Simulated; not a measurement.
Values are calculated unless marked as measured or tabulated.
Species: Cn0.375+. Configuration: [Rn] 5f14 6d10 7s(up 1, down 0.625) (fractional occupations, a model configuration). Level of theory: scalar-relativistic Kohn-Sham, PBEsol, spin-polarised, spherical densities, finite nucleus; Fermi nuclear charge, rms radius 6.07 fm (estimated from 0.836 A^(1/3) + 0.57 fm) (a radial shooting solver on a logarithmic mesh with Libxc functionals).

Unscreened Slater integrals over Kohn-Sham orbitals (eV). They are taken over the spin-up orbitals.

| integral | value |
|---|---|
| F0(6d,6d) | 14.226 |
| F2(6d,6d) | 7.4554 |
| F4(6d,6d) | 4.9574 |
| F0(6d,7s) | 11.542 |
| G2(6d,7s) | 4.0916 |
| F0(6d,6p) | 16.575 |
| F2(6d,6p) | 7.9780 |
| G1(6d,6p) | 8.8582 |
| G3(6d,6p) | 5.5689 |
| F0(7s,7s) | 10.213 |
| F0(7s,6p) | 12.495 |
| G1(7s,6p) | 1.3878 |
| F0(6p,6p) | 20.979 |
| F2(6p,6p) | 11.488 |

The run behind this took 0.49 s of wall time on one thread (processor not recorded).
